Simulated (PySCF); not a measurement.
C₆ coefficients of unlike pairs at MN15

Calculated with PySCF 2.14 from the dipole response of each species, C₆(A,B) = (3/π) ∫ α_A(iu) α_B(iu) du, in atomic units, from isotropic polarisabilities. For ions this is the dispersion term alone; charge-induced terms of lower order in 1/R come first.

| species | configuration | basis | relativity | α (bohr³) | C₆ (like pair) |
| --- | --- | --- | --- | --- | --- |
| Rb⁻ | [Kr] 5s2 (1S) | aug-cc-pwCVTZ-X2C with one added diffuse shell each of s, p, d, f type (11s10p8d4f) | spin-free X2C | 2927 | 130500 |
| At³⁺ | [Xe] 4f14 5d10 6s2 6p2 (3P) | aug-cc-pwCVTZ-DK3 (11s10p8d5f1g) | spin-free X2C | 10.89 | 74.15 |
| Ar³⁺ | [Ne] 3s2 3p3 (4S) | aug-cc-pVTZ-DK (6s5p3d2f) | spin-free X2C | 3.613 | 9.411 |
| Li | [He] 2s1 (2S) | aug-cc-pVQZ with one added diffuse shell each of s, p, d, f, g type (7s6p5d4f3g) | none | 131.4 | 852.3 |

Problem. Estimate C₆ for At³⁺ with Rb⁻.

Solution. The integral gives 1136. The combination rule 2 C_A C_B / (C_A α_B/α_A + C_B α_A/α_B) gives 948.0 and the geometric mean 3111.

No spin-orbit coupling is included, so At³⁺, close to jj coupling, stand for model states.

The other pairs:

| pair | C₆ |
| --- | --- |
| Ar³⁺, Rb⁻ | 381.2 |
| Ar³⁺, At³⁺ | 26.34 |
| Li, Rb⁻ | 9347 |
| Li, At³⁺ | 138.0 |
| Li, Ar³⁺ | 46.60 |
